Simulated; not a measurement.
Shift of the 1s eigenvalue on ionisation to the NIST ground configuration of the next ion, ion minus parent (eV) across the periodic table, ions of charge +2 in their NIST ground configurations, period by period with the f blocks last; some elements are not shown. Method: scalar-relativistic Kohn-Sham, PBEsol, spin-polarised, spherical densities, finite nucleus; open shells are filled with parallel spins first (spin-orbit coupling, left out, can overturn this in heavy ions); Fermi nuclear charge, rms radius of each element as measured or else 0.836 A^(1/3) + 0.57 fm; computed with a radial shooting solver on a logarithmic mesh with Libxc functionals.

Be -59.98  B -20.01  C -23.54  N -26.67  O -29.12  F -31.38  Ne -33.05
Mg -37.50  Al -14.44  Si -15.74  P -15.60  S -16.82  Cl -18.00  Ar -18.84
K -20.06  Ca -21.23  Sc -16.88  Ti -17.42  V -18.00  Cr -18.60  Mn -19.21  Fe -19.05  Co -19.67  Ni -20.29  Cu -20.90  Zn -21.50  Ga -13.54  Ge -14.37  As -13.47  Se -14.22  Br -14.93  Kr -15.37
Rb -16.11  Sr -16.83  Zr -13.21  Nb -13.76  Mo -14.31  Tc -14.87  Ru -15.04  Rh -15.60  Pd -16.15  Ag -16.70  Cd -17.24  In -11.76  Sn -12.29  Sb -11.34  Te -11.85  I -12.35  Xe -12.63
Cs -13.14  Ba -13.64  Lu -9.44  Hf -12.37  Ta -12.77  W -13.18  Re -13.60  Os -13.70  Ir -14.12  Pt -14.53  Au -14.95  Hg -15.37  Tl -11.63  Pb -12.08  Bi -10.65  Po -11.05  At -11.43  Rn -11.64
Fr -12.03  Ra -12.42  Lr -9.43  Rf -9.77  Db -9.79  Sg -10.01  Bh -10.25  Hs -12.82
La -10.69  Ce -17.18  Pr -17.32  Nd -17.50  Pm -17.69  Sm -17.89  Eu -18.10  Gd -11.44  Tb -17.84  Dy -18.02  Ho -18.20  Er -18.38  Tm -18.55  Yb -18.72
Ac -7.87  Th -9.45  Pa -9.55  U -13.86  Np -14.22  Pu -14.57  Am -14.91  Cm -14.85  Bk -15.17  Cf -15.48  Es -15.78  Fm -16.08  Md -16.37  No -16.66

Timing: 206 timed runs behind this took 0.02 to 2.6 s of wall time each (median 0.2 s), on one thread (processor not recorded).
